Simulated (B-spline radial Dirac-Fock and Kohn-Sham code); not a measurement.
These are calculated numbers from a radial finite-basis atomic code; the model is independent-particle radiative and Coulomb Auger rates from relativistic LDA hole-state orbitals, with Dirac-Fock energies. Free neutral atoms.

Question: Order these holes by natural width, smallest first.
A. Os M5 (3d5/2)
B. La L2 (2p1/2)
C. N K (1s)
D. Bh L2 (2p1/2)
E. Fm L2 (2p1/2)

Answer: C (0.100 eV), A (2.06 eV), B (3.39 eV), E (12.2 eV), D (14.7 eV).
